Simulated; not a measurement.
Reactions of H₂OSSn, SMILES `[OH][Sn][SH]`.

Calculated with an electronic-structure code (gas phase, PBE0-D4/def2-TZVP geometries, no zero-point term in ΔE). CCSD(T)/CBS is the MP2 limit (def2-TZVPP, def2-QZVPP) plus CCSD(T) − MP2 in def2-TZVPP, frozen cores. This one scheme is used for every species, atoms too. Functionals use def2-TZVPP. Open shells (•) are unrestricted, without spin–orbit coupling. Spin–orbit coupling would lower the free atoms: a little for O, S; strongly for Sn. Elements past krypton have def2 core potentials. Bonds to Sn are less sure, by a few kJ/mol each and by 10 to 20 or more in all where they break to atoms, as the def2 sets lack core-valence functions. Each species was taken in one conformer, which may not be the lowest.

```tsv
reaction	CCSD(T)/CBS(def2) (eV)
`[OH][Sn][SH]` + silanol → `[OH][Sn][O][SiH3]` + H₂S	0.00
`[OH][Sn][SH]` + HCl → `[SH][Sn][Cl]` + H₂O	-0.76
`[OH][Sn][SH]` + NH₃ → `[NH2][Sn][SH]` + H₂O	0.20
`[OH][Sn][SH]` + CH₃SH → `C[S][Sn][SH]` + H₂O	-0.46
`[OH][Sn][SH]` → 2 H• + O• + S• + Sn•	?
`[OH][Sn][SH]` + ethane → `C[CH2][Sn][OH]` + H₂S	1.42
`[OH][Sn][SH]` + dimethylamine → `C[N](C)[Sn][OH]` + H₂S	?
`[OH][Sn][SH]` + H₂S → `[SH][Sn][SH]` + H₂O	-0.44
`[OH][Sn][SH]` + H–F → `[OH][Sn][F]` + H₂S	-0.07
`[OH][Sn][SH]` + H–F → `[F][Sn][SH]` + H₂O	?
```

Task: Fill in the missing values. (An estimate is asked.)

Result: the program gave: `[OH][Sn][SH]` → 2 H• + O• + S• + Sn•: +15.96 eV; `[OH][Sn][SH]` + dimethylamine → `C[N](C)[Sn][OH]` + H₂S: +0.52 eV; `[OH][Sn][SH]` + H–F → `[F][Sn][SH]` + H₂O: -0.41 eV.

Largest T1 diagnostic: 0.018, for `[OH][Sn][F]`.

Wall-clock times of runs on species here (2 to 12 atoms): PBE0-D4/def2-TZVPP single point (19 runs), 0.15 to 8.5 s each on 2 to 4 threads; PBE0-D4/def2-TZVP vibrational analysis (17 runs), 0.8 s to 4.2 min each on 2 to 4 threads, plus one NVIDIA H100 GPU for one of the runs. They ran on various AMD EPYC, Arm Neoverse and Intel Xeon processors (where recorded). Some hosts and some GPUs were shared, so the times are rough. The program was a development build.
